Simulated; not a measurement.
Results of a calculation; reference values are marked as such.
Lu I, configuration [Xe] 4f14 5d1 6s2. Level of theory: scalar-relativistic Kohn-Sham, XLYP, spin-polarised, spherical densities, point nucleus; open shells are filled with parallel spins first (spin-orbit coupling, left out, can overturn this in heavy ions) (a radial shooting solver on a logarithmic mesh with Libxc functionals).

Unscreened Slater integrals over Kohn-Sham orbitals (hartree). They are taken over the spin-up orbitals. Empty in this configuration: 6p.

\begin{tabular}{lr}
integral & value \\ \hline
F0(5d,5d) & 0.32044 \\
F2(5d,5d) & 0.15100 \\
F4(5d,5d) & 0.095125 \\
F0(5d,6s) & 0.27316 \\
G2(5d,6s) & 0.10164 \\
F0(5d,4f) & 0.44306 \\
F2(5d,4f) & 0.084368 \\
F4(5d,4f) & 0.038336 \\
G1(5d,4f) & 0.039858 \\
G3(5d,4f) & 0.030166 \\
G5(5d,4f) & 0.022446 \\
F0(5d,5p) & 0.41320 \\
F2(5d,5p) & 0.16781 \\
G1(5d,5p) & 0.18242 \\
G3(5d,5p) & 0.11001 \\
F0(5d,6p) & 0.20077 \\
F2(5d,6p) & 0.071477 \\
G1(5d,6p) & 0.061852 \\
G3(5d,6p) & 0.040230 \\
F0(6s,6s) & 0.25016 \\
F0(6s,4f) & 0.32967 \\
G3(6s,4f) & 0.0099309 \\
F0(6s,5p) & 0.31564 \\
G1(6s,5p) & 0.022929 \\
F0(6s,6p) & 0.19327 \\
G1(6s,6p) & 0.10455 \\
F0(4f,4f) & 1.2959 \\
F2(4f,4f) & 0.60543 \\
F4(4f,4f) & 0.37794 \\
F6(4f,4f) & 0.27138 \\
F0(4f,5p) & 0.78149 \\
F2(4f,5p) & 0.25685 \\
G2(4f,5p) & 0.13198 \\
G4(4f,5p) & 0.10120 \\
F0(4f,6p) & 0.22185 \\
F2(4f,6p) & 0.016977 \\
G2(4f,6p) & 0.0041723 \\
G4(4f,6p) & 0.0036788 \\
F0(5p,5p) & 0.64511 \\
F2(5p,5p) & 0.34517 \\
F0(5p,6p) & 0.21635 \\
F2(5p,6p) & 0.035218 \\
G0(5p,6p) & 0.0061421 \\
G2(5p,6p) & 0.0079503 \\
F0(6p,6p) & 0.16442 \\
F2(6p,6p) & 0.085018 \\
\end{tabular}

Derived for the open shells (J is the average intra-shell exchange parameter used in DFT+U). 5d: Racah B = F2/49 - 5 F4/441 = 0.002003 hartree, C = 35 F4/441 = 0.007550 hartree, C/B = 3.77, F4/F2 = 0.630, J = (F2 + F4)/14 = 0.01758 hartree.

Cost: the calculation behind this took 0.53 s (wall time) on one thread (processor not recorded).
